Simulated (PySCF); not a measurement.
The PySCF input:
```python
from pyscf import gto, scf

mol = gto.Mole()
mol.atom = '''
    C     1.250736   -0.220294    1.318195
    C     1.068109    0.484016    0.035108
    C     2.384875    0.573556   -0.750959
    N     0.102081   -0.186143   -0.855251
    C    -1.288245   -0.302835   -0.447748
    C    -1.537819   -1.345940    0.648742
    C    -1.864522    1.051466   -0.042836
    H     0.936532    0.205463    2.251343
    H     1.641583   -1.221076    1.322265
    H     0.696532    1.497782    0.204819
    H     2.801302   -0.419792   -0.902763
    H     2.200252    1.028075   -1.720441
    H     3.107064    1.173197   -0.203626
    H     0.458413   -1.106621   -1.094411
    H    -1.813696   -0.636515   -1.355286
    H    -1.200729   -2.329513    0.325291
    H    -0.986575   -1.071498    1.547381
    H    -2.597779   -1.404403    0.884343
    H    -1.596755    1.805369   -0.778283
    H    -1.491184    1.355856    0.931654
    H    -2.948330    0.986863    0.011468
'''
mol.basis = '6-31g'
mol.charge = 0
mol.spin = 1
mol.verbose = 4
mol.build()

mf = scf.UHF(mol)
mf = mf.density_fit(auxbasis='def2-universal-jkfit')
mf.kernel()
```

Estimate the <S^2> that DF-HF/6-31G in PySCF returns for this input.

0.764

Predict the nuclear repulsion energy from DF-HF/6-31G.

330.8594 Eh

What number of basis functions does DF-HF/6-31G give?

91

Predict the total energy from DF-HF/6-31G.

-579.246289 Ry

What is the computed dipole moment (DF-HF/6-31G)?

1.09 D

Estimate the Mulliken (on the basis functions themselves) charges in atom order that DF-HF/6-31G returns for this input.

C1 -0.29, C2 -0.04, C3 -0.42, N4 -0.71, C5 0.02, C6 -0.44, C7 -0.45, H8 0.16, H9 0.15, H10 0.18, H11 0.14, H12 0.17, H13 0.15, H14 0.30, H15 0.17, H16 0.14, H17 0.16, H18 0.15, H19 0.17, H20 0.14, H21 0.15

These values belong to the state on which the SCF converged, which isn't shown to be the lowest.
